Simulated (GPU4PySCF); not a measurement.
Cu(hfac)(CO) (C6HCuF6O3), SMILES C1=C([O][Cu](<-[O]=C1C(F)(F)F)<-[C-]#[O+])C(F)(F)F, multiplicity 1. Atoms are numbered in the order given.

```xyz
17

Cu    -0.5310     1.2857     1.3784
F      3.5056    -0.8297     0.4587
C      2.8220    -0.4130    -0.6178
F      2.9620    -1.3431    -1.5764
F      3.3930     0.7182    -1.0599
C      1.3476    -0.1507    -0.2427
C      0.3531    -0.8600    -0.9176
C     -1.0050    -0.6860    -0.6477
C     -2.0275    -1.5183    -1.4509
F     -2.8573    -0.7056    -2.1228
F     -1.4501    -2.3406    -2.3420
F     -2.7653    -2.2700    -0.6198
O     -1.5414     0.0817     0.1883
O      1.2139     0.7082     0.6629
H      0.6441    -1.5670    -1.6740
O     -1.3191     3.2233     3.4483
C     -1.0174     2.4802     2.6541
```

Coordinates come from a B3LYP-D3(BJ)/def2-TZVP optimisation. The multiplicity is an assumed one; other spin states were not compared. The isomer is the one that the SMILES or the coordinates give; other isomers of the formula were not compared. Other conformers were not sampled.

Two levels are set side by side: PBE/pcSseg-1 (GPU4PySCF) and PBE0/pcSseg-1 (GPU4PySCF). GIAO shifts against CFCl3 (¹⁹F), H2O (¹⁷O), TMS (¹H), TMS (¹³C) at the same level; non-relativistic, no solvent, atoms listed together averaged. Differences are taken from unrounded values.

| quantity | PBE0 | PBE | PBE minus PBE0 |
|---|---|---|---|
| δ(¹³C) of C3, C9 (ppm) | 127.4 | 132.9 | 5.5 |
| δ(¹³C) of C6, C8 (ppm) | 187.8 | 182.3 | -5.4 |
| δ(¹³C) of C7 (ppm) | 94.2 | 94.4 | 0.2 |
| δ(¹⁷O) of O13, O14 (ppm) | 355.6 | 366.6 | 11.0 |
| δ(¹H) of H15 (ppm) | 6.54 | 6.50 | -0.04 |
| δ(¹⁷O) of O16 (ppm) | 386.5 | 381.2 | -5.3 |
| δ(¹³C) of C17 (ppm) | 180.7 | 175.4 | -5.3 |
